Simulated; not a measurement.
Two structures of C₂H₇AlO, closed shell, reached by relaxing down either side of one saddle point (PBE0-D4/def2-TZVP). Energies are electronic, without zero-point energy. Basis: def2-TZVPP and def2-QZVPP; cores frozen in the correlated methods. Extrapolation: Hartree–Fock as exp(−7.88 √X), correlation as X^−2.97. First:

```
11
angstrom
Al -0.0896 -0.4126 -0.0631
C 0.9111 0.3406 1.4360
O -0.3700 -2.0908 -0.1661
H -0.0557 -2.7110 0.4893
C -0.8242 0.6611 -1.5092
H 0.2948 1.0515 1.9970
H 1.7815 0.9028 1.0814
H 1.2690 -0.4138 2.1412
H -0.0407 1.2298 -2.0208
H -1.3340 0.0458 -2.2539
H -1.5424 1.3967 -1.1320
```

Second:

Al1  (-0.642, -1.111, -0.836)
C2  (0.930, -0.011, 1.543)
O3  (-0.562, -2.642, -0.388)
H4  (0.677, -1.058, 1.340)
C5  (-0.839, 0.685, -1.530)
H6  (0.027, 0.592, 1.654)
H7  (1.554, 0.398, 0.746)
H8  (1.490, 0.025, 2.477)
H9  (0.138, 1.137, -1.714)
H10  (-1.395, 0.669, -2.471)
H11  (-1.379, 1.315, -0.821)
(Å)

(1) Which bonds change from the first to the second?

(2) Give the saddle point's structure and its height above each. (To be estimated.)

No T1 diagnostic of these runs exceeds 0.020.

Answers

(1) C₂H₇AlO ([CH3][Al]([CH3])[OH]) → CH₃AlO ([CH3][Al][O]) + CH₄; bonds formed: C2–H4; bonds broken: Al1–C2, O3–H4.

(2) Computed: 2.853 eV above the first and 0.688 eV above the second (CCSD(T) at an estimated basis limit (MP2 extrapolated from triple and quadruple zeta, plus CCSD(T) − MP2 in triple zeta)).
```csv
atom,x (Å),y (Å),z (Å)
Al1,-0.3323,-0.7285,-0.4004
C2,0.8117,-0.1037,1.3702
O3,-0.2141,-2.2706,0.1164
H4,0.4454,-1.2980,1.0109
C5,-0.8380,0.7452,-1.5463
H6,0.0619,0.6077,1.7307
H7,1.5812,0.4269,0.7996
H8,1.3083,-0.5063,2.2561
H9,0.0404,1.2886,-1.9047
H10,-1.3895,0.3807,-2.4166
H11,-1.4752,1.4581,-1.0161
```

Labels in which every atom is bracketed show which atoms are joined, not bond orders.

For scale, one of the runs: CCSD(T)/def2-TZVPP, 233 basis functions (an equivalent command: `dft run in.yaml --threads 4`). The run took 76 s on 4 CPU threads (shared host), with 4.1 GiB of host memory at its peak.
